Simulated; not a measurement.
What each rung costs, and what it gives

Saddle point of CH7ClOSi, singlet (CH₆OSi ([CH3][SiH2][OH]) + HCl → CH₅ClSi ([CH3][SiH2][Cl]) + H₂O; bonds formed: Si1–Cl7, O2–H6; bonds broken: Si1–O2, H6–Cl7), PBE0-D4/def2-TZVP structure:

```
11
angstrom
Si -0.3483 0.3558 -0.5654
O 1.2207 0.6752 0.5059
H -0.4639 -0.3758 -1.8512
H -1.3366 1.4105 -0.2671
C -0.7796 -1.0454 0.6353
H 1.7766 1.2156 -0.1155
Cl 0.9619 1.9063 -1.8058
H 1.6740 -0.0928 0.8737
H -0.8189 -0.7371 1.6838
H -0.1095 -1.9082 0.5487
H -1.7764 -1.4039 0.3576
```

Barriers are electronic and count from the start structure reached by relaxing down the imaginary mode.

Program: an electronic-structure code. Basis: as named in each row. Cores are frozen in the correlated methods. B3LYP uses VWN-RPA correlation. Extrapolation: Hartree–Fock as exp(−7.88 √X), correlation as X^−2.97.

Times are rough, for one single point on 4 threads of a shared host (Arm Neoverse V1).

The estimate by CCSD(T) at an estimated basis limit (MP2 extrapolated from triple and quadruple zeta, plus CCSD(T) − MP2 in triple zeta) is 25.86 kcal/mol.

```csv
method,basis,time (s),barrier (kcal/mol),method less estimate
HF,STO-3G,under 1,12.17,-13.69
PBE-D4,STO-3G,under 1,-1.33,-27.19
SPW92,def2-SVP,under 1,15.69,-10.17
B3LYP-D4,6-31G,under 1,17.59,-8.27
PBE-D4,def2-SVP,under 1,20.56,-5.30
PBE0-D4,def2-SVP,under 1,22.16,-3.70
SPW92,def2-TZVPP,1,17.71,-8.15
PBE-D4,def2-TZVPP,2,22.16,-3.70
BLYP-D4,def2-TZVPP,2,26.08,0.22
B3LYP-D4,def2-TZVPP,3,26.97,1.11
BHLYP-D4,def2-TZVPP,3,28.48,2.62
PBE0-D4,def2-TZVPP,3,23.59,-2.27
CCSD(T),def2-SVP,3,29.60,3.75
CAM-B3LYP-D4,def2-TZVPP,4,27.64,1.78
r2SCAN-D4,def2-TZVPP,4,24.00,-1.86
wB97M-V,def2-SVP,4,22.49,-3.37
r2SCAN0-D4,def2-TZVPP,5,24.66,-1.20
B2PLYP,def2-TZVPP,6,27.72,1.86
RPA on PBE,def2-TZVPP,6,28.23,2.37
PBE-QIDH,def2-TZVPP,6,25.15,-0.71
wB97X-V,def2-TZVPP,8,25.99,0.13
B97M-V,def2-TZVPP,9,26.24,0.38
wB97M-V,def2-TZVPP,9,24.33,-1.53
MP2,def2-QZVPP,33,25.69,-0.17
CCSD(T),def2-TZVPP,130,27.49,1.63
```

All methods are single points on the PBE0-D4 structures; a negative value means that the method puts the saddle structure below the start.

No T1 diagnostic of these runs exceeds 0.010.

Hydrogen chloride, the by-product of chloride precursors, can attack films and sites by steps of this kind.

Labels in which every atom is bracketed show which atoms are joined, not bond orders.
